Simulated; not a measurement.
Spin polarisation of the 4p3 shell in Br2+. Start: [Ar] 3d10 4s2 4p(up 1.5, down 1.5); electrons of 4p are moved from spin down to spin up, other shells keep equal spins. All-electron calculation, non-relativistic Kohn-Sham, LDA (Slater exchange, Perdew-Wang correlation), spin-polarised, spherical densities, point nucleus. Program: a radial shooting solver on a logarithmic mesh with Libxc functionals. Estimate the energy gained and the exchange splitting at a moment of 3 Bohr magnetons.

Answer. At moment 3 the spin-polarisation energy is -2.001 eV and the 4p exchange splitting 2.723 eV, that is 0.908 eV per Bohr magneton; E = -I m^2/4 would give I = 0.889 eV.

Of two timed runs behind this, the shorter needed 0.12 s of wall time and the longer 0.13 s, on one thread (processor not recorded).
